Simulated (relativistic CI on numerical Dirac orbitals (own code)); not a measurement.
**What each ingredient does to the levels of Es LXIV**

Base calculation: Dirac-Coulomb-Breit CI, KLI orbitals optimised for each configuration, a model potential for QED, unscaled Slater integrals.

CI space (outside the closed core [Ar] 3d10): 4s2 4p6, 4s2 4p5 4d, 4s2 4p5 4f, 4s 4p6 4d, 4s 4p6 4f, 4s2 4p5 5s, 4p6 4d 4f, 4s2 4p5 5p, 4s2 4p5 5d, 4s 4p6 5s, 4s2 4p5 5f, 4s2 4p5 5g, 4s 4p6 5p, 4p6 4f 5s, 4s 4p6 5d, 4s2 4p5 6s, 4s 4p6 5f, 4s2 4p5 6p, 4s 4p6 5g, 4s2 4p5 6d, 4s2 4p5 6f, 4p6 4d2, 4p5 4d3, 4p5 4d2 4f, 4p5 4d2 5s, 4p5 4d2 5p, 4p6 4f2, 4p5 4d 4f2, 4p5 4f3, 4p5 4f2 5s, 4p5 4f2 5p, 4p6 4d 5s, 4p5 4d 4f 5s, 4p5 4d 5s2, 4p5 4d 5s 5p. Double excitations out of closed p, d and f shells are left out; levels of such configurations are missing from the list, as are those of other unlisted configurations, and high levels can miss mixing partners. These lack a partner that the ground configuration has and come out too high: 4s2 4p5 5d, 4s2 4p5 5f, 4s2 4p5 5g, 4s2 4p5 6s, 4s2 4p5 6p.

Variants: (1) P86 correlation estimate; (2) Breit term removed. Shifts of the energy above 4s2 4p6 1S_0, in eV, for the lowest level and the first level of each name with at least 55 % of one term (blank where a level changes its place among those of its configuration and J or its character, or is not in the variant):

| Level | Base | Δ(1) | Δ(2) |
| --- | --- | --- | --- |
| 4s2 4p6 1S_0 | 0.000 | 0.000 | 0.000 |
| 4s2 4p5 4d 3P°_0 | 240.490 | +0.246 | +0.697 |
| 4s2 4p5 4d 3P°_1 | 249.593 | +0.246 | +0.895 |
| 4s2 4p5 4d 3F°_4 | 335.434 | +0.247 | +2.599 |
| 4s2 4p5 4d 3D°_3 | 347.479 | +0.246 | +2.405 |
| 4s2 4p5 4d 1P°_1 | 374.418 | +0.246 | +2.362 |
| 4s2 4p5 4f 3D_1 | 627.911 | +2.185 | +3.193 |
| 4s2 4p5 4f 3D_2 | 636.962 | +2.191 | +3.397 |
| 4s2 4p5 4f 3G_5 | 660.584 | +2.197 | +4.576 |
| 4s2 4p5 4f 3F_4 | 671.108 | +2.197 | +4.374 |
| 4s2 4p5 4f 1D_2 | 672.072 | +2.195 | +4.180 |
| 4s2 4p5 4d 3F°_2 | 701.920 | +0.248 | +5.422 |
| 4s 4p6 4d 3D_1 | 899.978 | +0.303 | +1.764 |
| 4s 4p6 4d 3D_2 | 904.932 | +0.301 | +1.915 |

At this charge energies of transitions that change n are usually good to better than 1 %, and those within a shell (Δn = 0) to a few per cent.

Ionisation energy from the two ground configurations alone: base 4455.75 eV; P86 correlation estimate 4457.89 eV; Breit term removed 4461.06 eV. The NIST ASD value (theoretical) is 4456 eV.

LS names give the leading component of a level, which can be under half, so a name can repeat, a term be missing and a line seem to break the LS rules.

Timing: 3 timed runs behind this needed 2.2 to 4.5 s of wall time each, on one thread of Arm Neoverse V1. The hosts were shared with other jobs, which can slow a run.
